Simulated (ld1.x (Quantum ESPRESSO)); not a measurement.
Scattering properties, PAW potential for Rb

- Element: rubidium (Rb)
- Generator: ld1.x (Quantum ESPRESSO) 7.5
- Type: PAW
- Functional: PBE
- Relativity: scalar-relativistic
- Frozen core: [Ar] 3d10
- Valence charge: 9
- Reference configuration: 4s2 4p6 5s1 5p0
- Partial waves: 4s (bound): rcut 2.25, rcutus 2.60 bohr; 5s (bound): rcut 2.25, rcutus 2.60 bohr; 4p (bound): rcut 2.40, rcutus 2.75 bohr; 5p (bound, empty): rcut 2.40, rcutus 2.75 bohr; 4d channel at -0.05 Ry: rcut 1.80, rcutus 2.50 bohr; 4d channel at 1.55 Ry: rcut 1.80, rcutus 2.50 bohr
- Local potential: all-electron potential smoothed inside 2.15 bohr (lloc = -1)
- Core correction: Bessel-smoothed model core inside 2.25 bohr
- Augmentation charge: PSQ, inside the norm-conserving radii

The phase is arctan(r·u′/u) with u = r·R(r), unwrapped; energies in Ry, scanned from -4 to 5 Ry. A pole is an energy at which the radial function vanishes at the test radius. The pseudo phase is shifted by a multiple of π to meet the all-electron one at the reference energy, and phase errors are pseudo minus all-electron; the curves can meet again beyond the range given. Levels narrower than the energy grid can be missing from the lists of poles.

**Question.** For each channel, where are the poles, and over which energies does the pseudopotential scatter like the atom?

**Answer.**

```json
{"channel": "s", "radius (bohr)": "2.99", "reference energy (Ry)": "-0.16", "poles, all-electron": "-2.26, 2.95", "poles, pseudo": "-2.26, 3.06", "unbroken range about the reference energy with phases within 0.05 rad": "below 4.9", "phase error 1 Ry above the reference energy (rad)": "+0.006"}
{"channel": "p", "radius (bohr)": "2.99", "reference energy (Ry)": "-0.06", "poles, all-electron": "-0.95, 3.99", "poles, pseudo": "-2.02, -0.96, 3.17", "unbroken range about the reference energy with phases within 0.05 rad": "-1.6 to 0.8", "phase error 1 Ry above the reference energy (rad)": "-0.100"}
{"channel": "d", "radius (bohr)": "2.99", "reference energy (Ry)": "-0.05", "poles, all-electron": "1.06", "poles, pseudo": "1.06, 3.43", "unbroken range about the reference energy with phases within 0.05 rad": "below 2.7", "phase error 1 Ry above the reference energy (rad)": "-0.000"}
```

The ghost test of this file was not conclusive. Its overlap operator is not positive definite in a basis up to 400 Ry (lowest eigenvalue p -0.77), so the file is unfit for use: the generalised eigenproblem breaks down once the basis is large enough, and its test numbers describe a broken file.

Phases in the s channel:

| E (Ry) | all-electron | pseudo |
| --- | --- | --- |
| -4.00 | 1.378 | 1.379 |
| -3.76 | 1.369 | 1.369 |
| -3.52 | 1.356 | 1.357 |
| -3.28 | 1.340 | 1.340 |
| -3.04 | 1.316 | 1.316 |
| -2.80 | 1.270 | 1.270 |
| -2.56 | 1.101 | 1.101 |
| -2.32 | -1.430 | -1.430 |
| -2.08 | -1.699 | -1.698 |
| -1.84 | -1.760 | -1.760 |
| -1.60 | -1.797 | -1.797 |
| -1.36 | -1.831 | -1.831 |
| -1.12 | -1.867 | -1.867 |
| -0.88 | -1.909 | -1.909 |
| -0.64 | -1.965 | -1.965 |
| -0.40 | -2.043 | -2.043 |
| -0.16 | -2.163 | -2.163 |
| 0.08 | -2.368 | -2.367 |
| 0.32 | -2.747 | -2.745 |
| 0.56 | -3.352 | -3.348 |
| 0.80 | -3.896 | -3.890 |
| 1.04 | -4.205 | -4.199 |
| 1.28 | -4.374 | -4.369 |
| 1.52 | -4.477 | -4.472 |
| 1.76 | -4.546 | -4.540 |
| 2.00 | -4.596 | -4.590 |
| 2.24 | -4.634 | -4.627 |
| 2.48 | -4.665 | -4.657 |
| 2.72 | -4.691 | -4.683 |
| 2.96 | -4.713 | -4.704 |
| 3.20 | -4.734 | -4.724 |
| 3.44 | -4.754 | -4.742 |
| 3.68 | -4.773 | -4.758 |
| 3.92 | -4.793 | -4.775 |
| 4.16 | -4.814 | -4.792 |
| 4.40 | -4.837 | -4.809 |
| 4.64 | -4.863 | -4.828 |
| 4.88 | -4.895 | -4.848 |

The run behind this took 1.3 s (wall time) on one thread (processor not recorded).
